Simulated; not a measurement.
C2H12B2N2 (`C[B@H-]1[NH2+][B@@H-](C)[NH2+]1`). The species carries charge 0 and has multiplicity 1. The structure was optimised at the PBE0-D4/def2-TZVP level.

```xyz
18

C     0.321    1.835   -1.150
B    -0.755    0.905   -0.432
N    -0.663   -0.635   -0.876
B    -0.369   -1.004    0.658
C     1.041   -1.715    0.876
N    -0.372    0.543    1.085
H     1.346    1.446   -1.068
H     0.106    1.948   -2.218
H     0.328    2.844   -0.725
H    -1.905    1.282   -0.488
H     0.097   -0.843   -1.512
H    -1.513   -1.024   -1.258
H    -1.327   -1.566    1.138
H     1.053   -2.723    0.448
H     1.274   -1.826    1.940
H     1.875   -1.163    0.421
H    -1.063    0.798    1.776
H     0.527    0.898    1.387
```

What is the dipole moment at PBE/def2-TZVPP? (Best estimate.)

The program gave: 0.26 D, with components (0.26, 0.02, -0.05) D in this frame, pointing from negative to positive charge.

And with r2SCAN, B3LYP, ωB97M-V? (Estimate.)

The program gave: r2SCAN 0.29 D, B3LYP 0.23 D, ωB97M-V 0.29 D.

Give the Mulliken charges with PBE, ωB97M-V, B3LYP in def2-TZVPP. (An estimate is asked.)

The calculation gave: 
```csv
atom,PBE,ωB97M-V,B3LYP
C1,-0.39,-0.43,-0.37
B2,-0.05,-0.08,0.04
N3,-0.08,-0.10,-0.15
B4,-0.05,-0.08,0.04
C5,-0.39,-0.43,-0.37
N6,-0.08,-0.10,-0.15
H7,0.06,0.08,0.06
H8,0.09,0.11,0.08
H9,0.09,0.11,0.08
H10,-0.01,0.07,0.00
H11,0.13,0.12,0.13
H12,0.15,0.12,0.14
H13,-0.01,0.07,0.00
H14,0.09,0.11,0.08
H15,0.09,0.11,0.08
H16,0.06,0.08,0.06
H17,0.15,0.12,0.14
H18,0.13,0.12,0.13
```

B3LYP here is the variant with VWN-RPA as its local correlation; programs differ in this.

Wall times of runs on this molecule (18 atoms): PBE0-D4/def2-TZVPP single point, 6 s; B97M-V/def2-TZVPP single point, 12 s; wB97M-V/def2-TZVPP single point, 15 s; PBE0-D4/def2-TZVP relaxation, 50 s. They ran on 4 threads of Intel Xeon Platinum 8375C. The hosts were shared, and the program was a development build.
